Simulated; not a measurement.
Cn I, 112 electrons, occupied as [Rn] 5f14 6d10 7s2 (a chosen configuration; the ground configuration is not known). Calculated with a radial shooting solver on a logarithmic mesh with Libxc functionals: scalar-relativistic Kohn-Sham, PBE, spin-unpolarised, spherical densities, point nucleus; hard spherical wall at 15 bohr.

Unscreened Slater integrals over Kohn-Sham orbitals (eV). Empty in this configuration: 7p.

integral     value
F0(6d,6d)   14.093
F2(6d,6d)   7.3552
F4(6d,6d)   4.8822
F0(6d,7s)   11.410
G2(6d,7s)   4.0688
F0(6d,6p)   16.479
F2(6d,6p)   7.9054
G1(6d,6p)   8.7656
G3(6d,6p)   5.5094
F0(6d,5f)   17.913
F2(6d,5f)   5.1472
F4(6d,5f)   2.5254
G1(6d,5f)   1.6654
G3(6d,5f)   1.5157
G5(6d,5f)   1.2295
F0(6d,7p)   6.8051
F2(6d,7p)   1.8768
G1(6d,7p)  0.94985
G3(6d,7p)  0.68384
F0(7s,7s)   10.075
F0(7s,6p)   12.382
G1(7s,6p)   1.3878
F0(7s,5f)   12.968
G3(7s,5f)  0.50586
F0(7s,7p)   6.5501
G1(7s,7p)   2.5546
F0(6p,6p)   20.971
F2(6p,6p)   11.486
F0(6p,5f)   24.630
F2(6p,5f)   9.9318
G2(6p,5f)   4.6848
G4(6p,5f)   3.7602
F0(6p,7p)   6.9817
F2(6p,7p)   1.1257
G0(6p,7p)  0.14188
G2(6p,7p)  0.19425
F0(5f,5f)   34.580
F2(5f,5f)   17.661
F4(5f,5f)   11.798
F6(5f,5f)   8.7795
F0(5f,7p)   7.0995
F2(5f,7p)  0.60314
G2(5f,7p)  0.11291
G4(5f,7p)  0.10220
F0(7p,7p)   5.2690
F2(7p,7p)   2.6745

Run time: the calculation behind this took 0.21 s of wall time on one thread (processor not recorded).
